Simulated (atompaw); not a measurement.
Cutoff test, Ce (Z = 58), PAW (atompaw)

Ce (Z = 58), PAW, made with atompaw 4.2.0.5 (LDA (PW92), scalar-relativistic). Core [Kr] 4d10, reference 4f1 5s2 5p6 5d1 6s2 6p0. Waves: 5s (bound): rc 2.10 bohr; 6s (bound): rc 2.90 bohr; 5p (bound): rc 2.40 bohr; 6p (bound, empty): rc 3.00 bohr; 5d (bound): rc 3.00 bohr; 5d channel at 5.1 Ry: rc 2.75 bohr; 4f (bound): rc 1.60 bohr; 4f channel at 1.25 Ry: rc 1.60 bohr. Local part: bessel scheme, radius 2.95 bohr. Core correction: smooth core density matched at 2.35 bohr. Augmentation charge: sinc compensation charge, radius 2.75 bohr; PAW radius 3.00 bohr; waves and projectors: custom polynom2 7 10 vanderbiltortho.

The pseudo-atom Hamiltonian at the reference potential is diagonalised in spherical Bessel functions j_l(qr) that vanish at 20 bohr, with q² up to the cutoff. All-electron valence levels (Ry): 5s -2.9935, 6s -0.2853, 5p -1.7127, 6p -0.1036, 5d -0.2337, 4f -0.4126.

Q: How do the lowest levels (Ry) of each channel move with the cutoff, and are there ghosts?

A:

| cutoff (Ry) | s #1 | s #2 | p #1 | p #2 | p #3 | d #1 | f #1 | f #2 | Σ f·Δε (mRy) |
| --- | --- | --- | --- | --- | --- | --- | --- | --- | --- |
| 8 | -2.9921 | -0.2845 | -1.6832 | -0.1025 | 0.0471 | -0.2174 | 0.0928 | 0.1952 | 702.8 |
| 25 | -2.9935 | -0.2852 | -1.7115 | -0.1035 | 0.0468 | -0.2331 | -0.3841 | 0.0931 | 36.0 |
| 50 | -2.9935 | -0.2853 | -1.7127 | -0.1036 | 0.0468 | -0.2337 | -0.3995 | 0.0931 | 13.1 |
| 100 | -2.9935 | -0.2853 | -1.7127 | -0.1036 | 0.0468 | -0.2337 | -0.4032 | 0.0931 | 8.9 |
| 180 | -2.9935 | -0.2853 | -1.7127 | -0.1036 | 0.0468 | -0.2337 | -0.4085 | 0.0931 | 3.6 |
| 400 | -2.9935 | -0.2853 | -1.7127 | -0.1036 | 0.0468 | -0.2337 | -0.4121 | 0.0931 | 0.0 |

Result: no extra level below or beside the all-electron valence levels (s, p, d, f tested); 10 mRy is reached at 80 Ry and 1 mRy at 300 Ry.

Timing: the atompaw run behind this took 19 s on one thread (processor not recorded).
